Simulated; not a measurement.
An input meant for ZnCl₂⁺ (charge 1, doublet; scaled by 0.92).

```yaml
crystal:
  periodic: [false, false, false]
  atoms:
    - {symbol: Zn, position_ang: [-0.000698, -0.000402, -0.000015]}
    - {symbol: Cl, position_ang: [-0.015304, -0.019173, 1.922826]}
    - {symbol: Cl, position_ang: [0.016002, 0.019576, -1.922811]}
basis:
  gaussian: {orbitals: def2-SVPD, final_grid: {core_spheres: 5, valence_spheres: 4, degree: 11}}
total_charge: 1
magnetization: {spin_polarized: true, initial_magnetization: 1}
hamiltonian: {xc: {name: rPW86-PBE}, dispersion: d4, pseudopotentials: {relativity: none}}
kpoints: {mp_grid: {grid: [2, 2, 2]}}
```

```sh
$ dft run in.yaml --threads 4 --pin off --events-out ev --progress --plain --max-ram 3916MiB
```

Shortened log:

```
Error: invalid value for `basis.gaussian`: such a run doesn't read kpoints; remove what it names
```

Question: What is wrong with this run?

Answer: The input holds a key that doesn't belong there. The program refused the input.

Timing: the run behind this (3 atoms in its input) lasted 0.05 s of wall time on 4 threads of Arm Neoverse N1. The host was shared, and the program was a development build.
